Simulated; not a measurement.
`NC(F)[SiH3]` at its PBE0-D4/def2-TZVP geometry, where that method's forces vanish. Total charge 0; spin multiplicity 1.

```xyz
10

N     1.0207   -0.7717    0.7619
C    -0.2763   -0.5796    0.2608
F    -0.6357   -1.5374   -0.7297
Si   -0.4727    1.1482   -0.5173
H     1.7441   -0.6453    0.0680
H     1.1469   -1.6543    1.2388
H    -0.9967   -0.7296    1.0713
H     0.6687    1.3652   -1.4463
H    -0.4453    2.1765    0.5537
H    -1.7538    1.2279   -1.2611
```

Question: What forces (eV/Å) does r2SCAN-D4/def2-TZVPP give on these atoms? (Estimate.)

Answer: the program gave:
```
N1   0.145  0.031  0.104
C2  -0.047  0.337  0.241
F3  -0.122 -0.304 -0.323
Si4 -0.004  0.040 -0.020
H5   0.012 -0.015 -0.024
H6   0.012 -0.038  0.003
H7   0.002 -0.024  0.009
H8  -0.022 -0.011  0.020
H9  -0.003 -0.014 -0.027
H10  0.029 -0.002  0.018
```

Wall times of runs on this molecule (10 atoms): PBE0-D4/def2-TZVPP single point, 4.2 s; PBE0-D4/def2-TZVP vibrational analysis, 2.5 min. They ran on 2 threads of Arm Neoverse V1. The hosts were shared with other jobs. The program was a development build.
